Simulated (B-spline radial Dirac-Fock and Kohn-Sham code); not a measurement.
## Scattering functions of Am³⁺

System: americium as Am³⁺, configuration 1s2 2s2 2p6 3s2 3p6 3d10 4s2 4p6 4d10 4f14 5s2 5p6 5d10 5f5 6s2 6p6 7s1 (an excited configuration).

Level of theory: Dirac-Fock orbitals of the configuration average with a finite nucleus; an atomic code on a B-spline grid. f₀ is the Fourier transform of the spherical electron density, S the Waller-Hartree incoherent function, and s = sin θ/λ.

| s (Å⁻¹) | f₀ | S |
| --- | --- | --- |
| 0 | 92.000 | 0.000 |
| 0.05 | 90.961 | 1.180 |
| 0.1 | 88.154 | 3.908 |
| 0.15 | 84.253 | 7.014 |
| 0.2 | 79.881 | 10.035 |
| 0.25 | 75.441 | 12.880 |
| 0.3 | 71.159 | 15.578 |
| 0.35 | 67.162 | 18.157 |
| 0.4 | 63.503 | 20.587 |
| 0.45 | 60.184 | 22.837 |
| 0.5 | 57.172 | 24.920 |
| 0.6 | 51.892 | 28.762 |
| 0.7 | 47.369 | 32.346 |
| 0.8 | 43.433 | 35.697 |
| 0.9 | 39.986 | 38.808 |
| 1 | 36.953 | 41.682 |
| 1.1 | 34.257 | 44.310 |
| 1.2 | 31.830 | 46.674 |
| 1.4 | 27.585 | 50.672 |
| 1.6 | 23.996 | 53.971 |
| 1.8 | 21.018 | 56.875 |
| 2 | 18.643 | 59.535 |
| 2.5 | 14.863 | 65.407 |
| 3 | 12.735 | 70.171 |
| 3.5 | 11.010 | 73.784 |
| 4 | 9.377 | 76.486 |
| 5 | 6.799 | 80.293 |
| 6 | 5.387 | 82.931 |

f₀ starts at the number of electrons, 92, and has fallen to half at s ≈ 0.73 Å⁻¹. The sum of ⟨r²⟩ over the electrons is 57.96 bohr².

Values without a named source are computed, but for edge energies of neutral atoms, which are taken from tables.
